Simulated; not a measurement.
`C[SiH](C)[SeH]` + HCl → `C[SiH](Cl)[SeH]` + CH₄ at 400 K and 1 bar (ligand exchange at the Si–C bond).

Gas-phase electronic energies from the program, PBE0-D4/def2-TZVP geometries. CBS: MP2 limit from def2 TZ/QZ plus the TZ coupled-cluster correction, frozen cores. This one scheme is used for every species. For Se outer-core shells are correlated without core-valence functions, which leaves a few kJ/mol of doubt a bond. Scalar relativity is left out up to krypton. One conformer a species, not always the lowest.

```json
{"species": "`C[SiH](C)[SeH]`", "CCSD(T)/CBS energy (Eh)": "-2770.75853", "H − E (kJ/mol)": "274.0", "S (J/(mol·K))": "400.4"}
{"species": "HCl", "CCSD(T)/CBS energy (Eh)": "-460.38127", "H − E (kJ/mol)": "29.6", "S (J/(mol·K))": "195.4"}
{"species": "`C[SiH](Cl)[SeH]`", "CCSD(T)/CBS energy (Eh)": "-3190.71776", "H − E (kJ/mol)": "178.8", "S (J/(mol·K))": "388.3"}
{"species": "CH₄", "CCSD(T)/CBS energy (Eh)": "-40.46206", "H − E (kJ/mol)": "131.3", "S (J/(mol·K))": "197.2"}
```

H − E and S are ideal-gas, rigid-rotor, harmonic terms from PBE0-D4/def2-TZVP, for one conformer and one mirror image of each species. 1 Eh = 2625.50 kJ/mol, R = 8.31446 J/(mol·K).

Question: By hand: ΔE, ΔH, ΔS and ΔG.

Answer: ΔE = (-3190.71776) + (-40.46206) − (-2770.75853) − (-460.38127) = -0.04002 Eh = -105.1 kJ/mol. Δ(H − E) = 178.8 + 131.3 − 274.0 − 29.6 = 6.5, so ΔH = -98.6 kJ/mol. ΔS = 388.3 + 197.2 − 400.4 − 195.4 = -10.3 J/(mol·K). ΔG = -98.6 − 400 × (-10.3)/1000 = -94.5 kJ/mol.

Question: By hand: the equilibrium constant, and the temperature at which ΔG would vanish if ΔH and ΔS stayed fixed.

Answer: log₁₀ K = −ΔG/(RT ln 10) = 12.3. ΔG = 0 at ΔH/ΔS = 9573 K, far beyond where these terms or the molecules hold.

The number of gas molecules stays the same, so ΔS is small and ΔH decides. A doubt of 5 kJ/mol in ΔE shifts log₁₀ K by 0.7 here. Other conformers and mirror images would add mixing entropy, several J/(mol·K) or more a flexible species. These are equilibria of isolated gas molecules and say nothing of rates. Largest T1 diagnostic: 0.009 (customary marks: 0.02 for closed shells, 0.045 for open ones).

Wall times of runs on species here (2 to 12 atoms): PBE0-D4/def2-TZVP relaxation (4 runs), 0.65 to 20 s each; PBE0-D4/def2-TZVP vibrational analysis (4 runs), 1.5 s to 3 min each. They ran on 2 to 4 threads of Arm Neoverse V2 or Intel Xeon Platinum 8581C (where recorded). Some hosts were shared with other jobs. The program was a development build.
